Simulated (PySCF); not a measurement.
Compound: C4H9ClSSi2.
Atom-mapped SMILES: `[Cl:1][Si@:2]1([CH:3]2[CH2:4][CH2:5]2)[SiH2:6][CH2:7][S:8]1`

NICS is the negative of the GIAO shielding at a point without a nucleus: at the ring centre (0) and 1 Å above and below it (1); zz is the component along the ring normal. Level: GIAO PBE0/pcSseg-1 (PySCF, non-relativistic, gas phase) on the GFN2-xTB geometry, one conformer.

Rings: 1. Si2–Si6–C7–S8; 2. C3–C4–C5.

```tsv
set	NICS(0)	NICS(1), two faces	NICS(1)zz, two faces
P	-45.2	-10.0 / -8.5	-25.9 / -24.4
Q	-2.6	-1.3 / -2.6	6.4 / 4.3
```

Problem. Which set (ppm) belongs to which ring?

Solution. P = 2, Q = 1.
- 1 (4-membered ring with S and 2 Si; formal bonds all single): mean NICS(1)zz 5.3 ppm, deshielded. Si2, Si6, C7 have four or more neighbours, so the value isn't read as a sign of a π ring current.
- 2 (3-membered carbocycle; formal bonds all single): mean NICS(1)zz -25.2 ppm, shielded. C3, C4, C5 have four or more neighbours; no verdict on aromaticity is drawn.

Problem. How do the rings differ in shape?

Solution. 
```tsv
ring	bond lengths (Å)	rms pucker (Å)	HOMA	nearest outside atom to a NICS(1) probe (Å)
1	2.331, 1.928, 1.845, 2.193	0.00	–	hydrogen 1.93
2	1.505, 1.489, 1.507	0.00	–	hydrogen 1.41
```

Shape of the structure used: `[Cl:1][Si@:2]1([CH:3]2[CH2:4][CH2:5]2)[SiH2:6][CH2:7][S:8]1`: Cl1–Si2–C3–C4 179°.

The PBE0/pcSseg-1 NMR shielding run behind this (17 atoms in its input) took 3.7 min on one thread of Intel Xeon at 2.5 GHz, with a peak memory of 0.94 GiB. The host was shared with other jobs.
